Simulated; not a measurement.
The numbers below are computed, except where a source is named.
Polarisability of neutral thorium, [Rn] 6d2 7s2, at imaginary frequency. Code: a radial shooting solver on a logarithmic mesh with Libxc functionals. Model: scalar-relativistic Kohn-Sham, PBE, spin-unpolarised, spherical densities, finite nucleus; Fermi nuclear charge, rms radius 5.7848 fm. Response by self-consistent Sternheimer equations with the Hartree and adiabatic LDA kernel, the relativistic mass of each level held fixed and spin-orbit coupling left out.

w (hartree)  alpha1(iw) (bohr^3)
0.00266                    148.2
0.0143                     147.0
0.0360                     138.8
0.0697                     119.3
0.118                      91.06
0.186                      62.61
0.280                      40.51
0.413                      25.60
0.605                      16.00
0.892                      9.761
1.35                       5.639
2.12                       2.988
3.59                       1.394
6.94                      0.5076
17.5                      0.1137

Static values: alpha1 = 149.3 bohr^3 (22.13 angstrom^3; uncoupled 230.7). C6 = 2681, triple-dipole C9 = 277600 atomic units. One-pole (London) frequency 4 C6 / (3 alpha1^2) = 0.160 hartree, against 0.114 for minus the highest occupied eigenvalue. Recommended static value: 217 bohr^3 (Schwerdtfeger and Nagle, 2023 table).

Beside tabulated values, note that spin-unpolarised runs miss the spin-polarisation part of the exchange energy of open shells.

Time and hardware: the run behind this took 1.2 s on one thread (processor not recorded).
